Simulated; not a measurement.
Spin polarisation of the 5f9 shell in the berkelium ion Bk2+. Start: [Rn] 5f(up 4.5, down 4.5); electrons of 5f are moved from spin down to spin up, other shells keep equal spins. All-electron calculation, non-relativistic Kohn-Sham, SCAN, spin-polarised, spherical densities, point nucleus; meta-GGA in the generalised Kohn-Sham scheme. Program: a radial shooting solver on a logarithmic mesh with Libxc functionals.

moment (Bohr magnetons)  E - E(0) (eV)  e(5f up) (eV)  e(5f down) (eV)  6p down minus up (eV)
0                                0.000        -23.787          -23.787                  0.000
1                               -0.187        -24.145          -23.404                  0.118
2                               -0.744        -24.476          -22.994                  0.247
3                               -1.675        -24.784          -22.556                  0.396
4                               -2.979        -25.069          -22.089                  0.573
5                               -4.661        -25.333          -21.594                  0.780

At moment 5 the spin-polarisation energy is -4.661 eV and the 5f exchange splitting 3.739 eV, that is 0.748 eV per Bohr magneton; E = -I m^2/4 would give I = 0.746 eV.

Cost: 6 timed runs behind this needed 0.19 to 0.26 s of wall time each (median 0.21 s), on one thread (processor not recorded).
